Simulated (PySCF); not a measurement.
[Zr(Cl)3(OCH3)], neutral singlet in the gas phase. 

Cartesian coordinates (Å):
```xyz
9

Zr     0.1736    -0.0773     0.1217
Cl     2.1312     1.0882     0.7157
Cl    -0.6676     0.6883    -1.9399
Cl     0.5677    -2.3976     0.0560
O     -1.1254     0.2560     1.4405
C     -2.0901     0.5032     2.4249
H     -2.3812    -0.4416     2.9122
H     -2.9832     0.9617     1.9697
H     -1.6839     1.1889     3.1863
```
Charge 0, multiplicity 1.

All levels are single points at this geometry (r2SCAN-D4/def2-SVP); Pople sets use spherical d functions. Orbital energies aren't observables, and empty levels follow the basis.

TPSSh-D3(BJ)/def2-TZVP in PySCF gives gap (eV) = 6.09.

Estimate the gap (eV) from each of these levels: PBE-D3(BJ)/def2-TZVP in PySCF; B3LYP/LANL2DZ in PySCF; BP86/6-31G* (LANL2DZ on Zr) in PySCF; M06-2X/6-31G* (LANL2DZ on Zr) in PySCF; HF/6-31G* (LANL2DZ on Zr) in PySCF.


| level | gap (eV) |
|---|---|
| PBE-D3(BJ)/def2-TZVP in PySCF | 5.02 |
| B3LYP/LANL2DZ in PySCF | 6.40 |
| BP86/6-31G* (LANL2DZ on Zr) in PySCF | 4.75 |
| M06-2X/6-31G* (LANL2DZ on Zr) in PySCF | 8.89 |
| HF/6-31G* (LANL2DZ on Zr) in PySCF | 13.38 |
